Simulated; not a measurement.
Reaction (substitution at a C–Si bond): `CO[SiH2]C[SiH3]` + NH₃ → `NC[SiH3]` + `CO[SiH3]`

Program: an electronic-structure code. Geometries: PBE0-D4/def2-TZVP. ΔE: electronic, gas phase. CCSD(T)/CBS adds triple-zeta CCSD(T) − MP2 to the extrapolated MP2 energy (def2 sets, frozen cores). This one scheme is used for every species. Functionals use def2-TZVPP. B3LYP here is the variant with VWN-RPA as its local correlation; programs differ in this. Each species was taken in one conformer, which may not be the lowest.

```
             level  ΔE (kcal/mol)  difference from CCSD(T)/CBS
            PBE-D4           25.4                         -1.3
         r2SCAN-D4           26.8                          0.1
           ωB97X-V           24.9                         -1.8
            B2PLYP           24.9                         -1.8
               PBE           24.5                         -2.2
             B3LYP           23.5                         -3.2
     HF/def2-TZVPP           22.7                         -4.0
SCS-MP2/def2-TZVPP           25.5                         -1.2
     HF/def2-QZVPP           22.7                         -4.0
     MP2/CBS(def2)           28.0                          1.3
       CCSD(T)/CBS           26.7                            0
```

Largest T1 diagnostic among the species: 0.011.

The D4 term adds +1.5 kcal/mol with B3LYP and +0.9 kcal/mol with PBE0; it sums over pairs of atoms, weighted by their polarisabilities, and B3LYP, whose exchange is more repulsive, gets the larger term. In def2-TZVPP, CCSD(T) changes the Hartree–Fock value by +3.3 kcal/mol (the triples alone add +0.4 kcal/mol) and MP2 changes it by +4.7 kcal/mol.

CCSD(T)/CBS has its own doubt, a few kJ/mol and more with outer-core shells, so smaller differences from it don't rank the levels.

Wall-clock times of runs on species here (4 to 15 atoms): PBE0-D4/def2-TZVPP single point (4 runs), 0.46 to 2.6 s each on 2 threads, plus one NVIDIA H100 GPU for one of the runs; PBE0-D4/def2-TZVP vibrational analysis (3 runs), 7.5 to 81 s each on 2 threads. They ran on AMD EPYC 7R13 or Arm Neoverse V2 (where recorded). Some hosts and some GPUs were shared, and the program was a development build.
